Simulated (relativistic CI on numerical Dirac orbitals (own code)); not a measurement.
# Calculated levels, Ts⁹⁵⁺

Computed by Dirac-Coulomb-Breit CI, separate exchange-only KLI orbitals for each configuration, model QED, unscaled Slater integrals (own radial code, finite nucleus).

Configurations in the expansion (outside the closed core [Ne]): 3s2.3p6.3d4, 3s2.3p5.3d5, 3s2.3p4.3d6, 3s.3p6.3d5, 3p6.3d6, 3s2.3p6.3d3.4s, 3s.3p5.3d6, 3s2.3p6.3d3.4p, 3s2.3p6.3d3.4d, 3s2.3p5.3d4.4s, 3s2.3p6.3d3.4f, 3s2.3p6.3d2.4s2, 3s2.3p6.3d2.4s.4p, 3s2.3p6.3d2.4s.4d, 3s2.3p5.3d3.4s2, 3s2.3p6.3d3.5s. Levels of other configurations are missing.

```csv
No.,Configuration,Term,J,E (eV),%,Next component (%),Landé g,Lifetime (s)
41,3s2.3p5.3d5,3D°,1,1824.03,36,25 1P°,0.888,4.36e-12
42,3s2.3p6.3d4,5D,4,1832.17,45,24 3H,1.161,2.32e-10
43,3s2.3p5.3d5,3F°,2,1833.33,23,20 1D°,1.138,8.12e-13
44,3s2.3p6.3d4,5D,3,1835.50,42,36 3F,1.228,2.11e-10
45,3s2.3p6.3d4,3H,6,1840.46,59,41 1I,1.064,5.23e-10
46,3s2.3p5.3d5,1F°,3,1841.73,18,18 3G°,1.134,1.85e-13
47,3s2.3p5.3d5,3G°,5,1842.54,39,26 1H°,1.067,3.11e-13
48,3s2.3p6.3d4,3G,5,1842.89,64,35 3H,1.107,4.14e-10
49,3s2.3p6.3d4,3D,1,1846.26,37,32 5D,1.094,1.84e-10
50,3s2.3p5.3d5,3P°,0,1852.06,57,43 5D°,,7.36e-14
51,3s2.3p5.3d5,3F°,4,1852.50,31,31 3G°,1.087,1.80e-13
52,3s2.3p5.3d5,3D°,2,1854.30,36,23 3P°,1.138,1.14e-12
53,3s2.3p6.3d4,3F,2,1861.44,45,33 3P,1.014,2.92e-10
54,3s2.3p5.3d5,3D°,1,1861.91,24,23 5P°,1.200,6.30e-14
55,3s2.3p6.3d4,3D,3,1863.31,36,28 1F,1.057,3.85e-10
56,3s2.3p5.3d5,3P°,1,1873.82,40,29 3D°,1.018,1.53e-12
57,3s2.3p5.3d5,3F°,3,1875.04,33,29 1F°,1.035,3.54e-13
58,3s2.3p5.3d5,3F°,3,1875.67,29,19 3G°,1.036,7.63e-14
59,3s2.3p5.3d5,1G°,4,1877.76,28,25 3H°,1.006,5.91e-14
60,3s2.3p6.3d4,1S,0,1877.80,56,38 3P,,5.05e-10
61,3s2.3p5.3d5,3D°,2,1880.30,30,18 1D°,1.095,6.48e-14
62,3s2.3p5.3d5,3P°,0,1881.03,77,16 5D°,,3.50e-12
63,3s2.3p5.3d5,3F°,3,1889.91,29,23 1F°,1.020,6.85e-14
64,3s2.3p6.3d4,1G,4,1890.44,57,25 3F,1.029,4.84e-10
65,3s2.3p5.3d5,3D°,1,1893.50,27,21 3P°,1.236,6.44e-14
66,3s2.3p6.3d4,3F,3,1893.72,62,33 1F,1.034,4.20e-10
67,3s2.3p5.3d5,3D°,2,1896.64,31,26 3F°,1.045,6.70e-14
68,3s2.3p6.3d4,3P,1,1896.74,82,14 3D,1.329,3.16e-10
69,3s2.3p6.3d4,1D,2,1898.60,44,27 3P,1.092,4.74e-10
70,3s2.3p4.3d6,5G,6,2340.63,37,29 3H,1.224,5.75e-12
71,3s2.3p4.3d6,3F,4,2359.47,33,25 5D,1.232,8.91e-13
72,3s2.3p5.3d5,7P°,4,2366.46,39,23 3F°,1.335,5.65e-12
73,3s2.3p4.3d6,3P,2,2375.99,24,22 3D,1.215,3.52e-13
74,3s2.3p5.3d5,5F°,5,2376.36,43,21 5G°,1.227,4.40e-12
75,3s2.3p5.3d5,5G°,6,2376.52,29,27 5H°,1.155,2.89e-12
76,3s2.3p5.3d5,5H°,7,2379.01,50,31 3K°,1.123,2.16e-11
77,3s2.3p5.3d5,3K°,8,2382.85,100,,1.090,2.80e-09
78,3s2.3p4.3d6,3G,5,2385.87,32,29 5F,1.209,1.57e-13
79,3s2.3p5.3d5,3D°,3,2386.10,22,20 5P°,1.337,4.50e-13
80,3s2.3p5.3d5,3F°,2,2387.06,28,17 5G°,1.026,2.19e-12
81,3s2.3p5.3d5,3H°,6,2394.67,45,24 5H°,1.117,5.84e-13
82,3s2.3p5.3d5,5P°,1,2398.44,46,15 1P°,1.575,6.29e-13
83,3s2.3p4.3d6,3D,3,2398.61,30,18 3F,1.212,1.35e-13
84,3s2.3p5.3d5,3F°,3,2398.79,43,17 5D°,1.147,1.12e-12
85,3s2.3p5.3d5,3H°,5,2400.93,35,20 5F°,1.138,4.34e-13
```

Energies count from the lowest computed level; ° marks odd parity; lifetimes are radiative, by E1, M1, E2, M2 decay to levels of this space only.

The mean weight of the leading LS term, summed over parents, in these 45 levels is 41 %, and that of the leading jj configuration (from the same eigenvectors) 100 %, so jj coupling describes them better and the LS labels are nominal.

At this charge energies of transitions that change n are usually good to better than 1 %, and those within a shell (Δn = 0) to a few per cent.

LS names give the leading component of a level, which can be under half, so a name can repeat, a term be missing and a line seem to break the LS rules.

Time and hardware: the calculation behind this needed 2.3 s on one thread (processor not recorded).
